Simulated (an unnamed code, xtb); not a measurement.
One start relaxed at several levels (xtb for GFN2-xTB, else the unnamed code in def2-TZVP with def2 ECPs; correlated levels with the program's default frozen cores; the unnamed code runs restricted): BiCl3, start shape: T-shaped.

```xyz
4

Bi     0.0334    -0.4650     0.4268
Cl     0.8147     1.1912     2.1701
Cl    -0.7479    -2.1212    -1.3164
Cl    -0.1001     1.3951    -1.2805
```
Charge 0, spin multiplicity 1.

MP2 started from a stationary point reached with PBE0-D3(BJ)/def2-TZVP with def2 ECPs. The start has about C2v symmetry, which a relaxation tends to keep; saddle points are then followed down their imaginary modes, and whether a run stops on one can hang on numerical noise. Bonds are judged by distance (1.2 times the sum of covalent radii, 1.32 for bridging hydrogen, 1.5 where pieces are held stiffly; atoms across a flat four-ring of two O, N, S or halogen bridges, and doubly bridged s-block atoms, are not joined).

| level | first stationary point | lowering from it (kcal/mol) | final structure | point group | Bi–Cl bonds (Å) | lowest mode (cm⁻¹) | rough cost (core-s, shared machine) |
|---|---|---|---|---|---|---|---|
| GFN2-xTB | T-shaped first-order saddle, 137i cm⁻¹ | 32.1 | same bonds, pyramidal, angles summing to 282° | C3v | 2.473 | 85 | - |
| PBE0-D3(BJ) | T-shaped first-order saddle, 119i cm⁻¹ | 30.1 | same bonds, pyramidal, angles summing to 294° | C3v | 2.424 | 103 | 200 |
| MP2 | trigonal planar (D3h) first-order saddle, 125i cm⁻¹ | 29.6 | same bonds, pyramidal, angles summing to 293° | C3v | 2.416 | 106 | 500 (from a pre-relaxed start) |

At MP2 the T shape opened to a trigonal planar one, so its imaginary mode and lowering belong to a different saddle from those of the other two levels. Spin–orbit coupling is left out, which matters for heavy atoms.
